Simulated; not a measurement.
Species: the radon ion Rn3+. Configuration: [Xe] 4f14 5d9 6s2 6p3 7p1 (not the ground configuration).

Method: scalar-relativistic Kohn-Sham, BLYP, spin-polarised, spherical densities, point nucleus; open shells are filled with parallel spins first (spin-orbit coupling, left out, can overturn this in heavy ions); computed with a radial shooting solver on a logarithmic mesh with Libxc functionals.

Energy parts (eV):
total: -640912.54
kinetic: 735645.39
electron-nucleus: -1605092.06
Hartree: 239937.94
exchange-correlation: -11403.81

Orbitals (lengths in bohr, moments of r in powers of bohr; r(max) is where P^2 peaks; r(90%) holds 90 % of the orbital's charge):
| orbital | occ. | eigenvalue (eV) | r(90%) | r(max) | <1/r> | <r> |
|---|---|---|---|---|---|---|
| 1s up | 1 | -98706.47 | 0.0277 | 0.009115 | 109.5 | 0.01503 |
| 1s down | 1 | -98706.37 | 0.0277 | 0.009115 | 109.5 | 0.01503 |
| 2s up | 1 | -18010.73 | 0.0985 | 0.05338 | 25.75 | 0.06321 |
| 2s down | 1 | -18010.54 | 0.0985 | 0.05338 | 25.75 | 0.06321 |
| 2p up | 3 | -15272.39 | 0.0947 | 0.04490 | 22.18 | 0.05800 |
| 2p down | 3 | -15272.18 | 0.0947 | 0.04490 | 22.18 | 0.05799 |
| 3s up | 1 | -4450.445 | 0.239 | 0.1507 | 9.526 | 0.1631 |
| 3s down | 1 | -4450.316 | 0.239 | 0.1507 | 9.526 | 0.1631 |
| 3p up | 3 | -3676.564 | 0.248 | 0.1519 | 8.506 | 0.1660 |
| 3p down | 3 | -3676.421 | 0.248 | 0.1519 | 8.506 | 0.1660 |
| 3d up | 5 | -2936.969 | 0.233 | 0.1239 | 7.950 | 0.1506 |
| 3d down | 5 | -2936.786 | 0.233 | 0.1239 | 7.950 | 0.1506 |
| 4s up | 1 | -1094.403 | 0.510 | 0.3373 | 4.127 | 0.3565 |
| 4s down | 1 | -1094.145 | 0.510 | 0.3373 | 4.127 | 0.3565 |
| 4p up | 3 | -841.1178 | 0.552 | 0.3576 | 3.680 | 0.3816 |
| 4p down | 3 | -840.8645 | 0.552 | 0.3576 | 3.680 | 0.3816 |
| 4d up | 5 | -563.4850 | 0.592 | 0.3621 | 3.318 | 0.3987 |
| 4d down | 5 | -563.1968 | 0.591 | 0.3621 | 3.319 | 0.3986 |
| 4f up | 7 | -260.8489 | 0.638 | 0.3205 | 2.952 | 0.4069 |
| 4f down | 7 | -260.5224 | 0.638 | 0.3205 | 2.953 | 0.4067 |
| 5s up | 1 | -245.2406 | 1.08 | 0.7184 | 1.799 | 0.7661 |
| 5s down | 1 | -244.1850 | 1.08 | 0.7181 | 1.800 | 0.7656 |
| 5p up | 3 | -170.8110 | 1.24 | 0.7985 | 1.554 | 0.8653 |
| 5p down | 3 | -169.6491 | 1.23 | 0.7983 | 1.556 | 0.8643 |
| 5d up | 5 | -88.1382 | 1.55 | 0.9276 | 1.245 | 1.054 |
| 5d down | 4 | -86.7482 | 1.54 | 0.9267 | 1.251 | 1.049 |
| 6s up | 1 | -58.7275 | 2.43 | 1.585 | 0.7568 | 1.718 |
| 6s down | 1 | -56.3702 | 2.44 | 1.576 | 0.7596 | 1.718 |
| 6p up | 3 | -40.9653 | 2.92 | 1.873 | 0.6245 | 2.052 |
| 6p down | 0 | -38.6544 | 2.98 | 1.876 | 0.6174 | 2.079 |
| 6d up | 0 | -22.4953 | 4.12 | 2.525 | 0.4481 | 2.842 |
| 7s up | 0 | -21.4381 | 5.06 | 3.445 | 0.3538 | 3.620 |
| 6d down | 0 | -20.9728 | 4.19 | 2.613 | 0.4326 | 2.910 |
| 7p up | 1 | -16.4877 | 6.00 | 4.150 | 0.2959 | 4.310 |

The highest occupied level is 7p up at -16.488 eV. The configuration is held as typed, so some empty levels lie below it. Summed over all electrons, <r^2> = 65.32 bohr^2, which gives a Langevin (diamagnetic) susceptibility term of -51.7 x 10^-6 cm^3/mol. The density falls to 0.001 e/bohr^3 at r = 4.86 bohr.

The calculation behind this took 0.29 s of wall time on one thread (processor not recorded).
